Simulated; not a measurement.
`F[SiH](F)O[SiH2]` radical. Total charge 0; spin multiplicity 2.

Cartesian coordinates in Å:
```
F 0.789 0.496 -2.000
Si 1.214 0.247 -0.497
F 1.766 1.622 0.054
O -0.056 -0.214 0.365
Si -1.616 -0.049 0.870
H 2.275 -0.761 -0.448
H -1.842 -1.059 1.940
H -2.529 -0.282 -0.284
```

(1) What are the harmonic wavenumbers in cm⁻¹ at PBE0-D4/def2-TZVP (finite differences of forces, unscaled)? (Best estimate.)

(2) Is this a minimum?

(3) Give the ideal-gas thermochemistry at 298.15 K and 1 bar (rigid rotor, harmonic oscillator; point group C1, symmetry number 1).

(4) And at 400, 500, 600, 800 and 1000 K?

## Answers

(1) The calculation gave: 25, 40, 73, 298, 306, 419, 593, 716, 785, 834, 842, 907, 931, 974, 1158, 2178, 2217, 2339.

(2) Yes, all 18 modes are real.

(3) Zero-point energy 93.5 kJ/mol; H(298) − E = 114.8 kJ/mol; entropy 375.5 J/(mol·K), of which translation 167.8, rotation 114.3, vibration 87.6, electronic 5.8; G(298) − E = 2.8 kJ/mol. Modes under 100 cm⁻¹ are hindered rotations or soft bends, so the harmonic entropy is rough.

(4) 
```csv
T (K),H − E (kJ/mol),S (J/mol/K),G − E (kJ/mol)
400,125.8,407.4,-37.1
500,138.2,434.8,-79.2
600,151.5,459.1,-124.0
800,180.5,500.8,-220.1
1000,211.7,535.5,-323.8
```

Wall times of runs on this molecule (8 atoms): PBE0-D4/def2-TZVP relaxation, 93 s; PBE0-D4/def2-TZVP vibrational analysis, 1.9 min. They ran on 4 threads of Arm Neoverse V1. The hosts were shared, so the times are rough. The program was a development build.
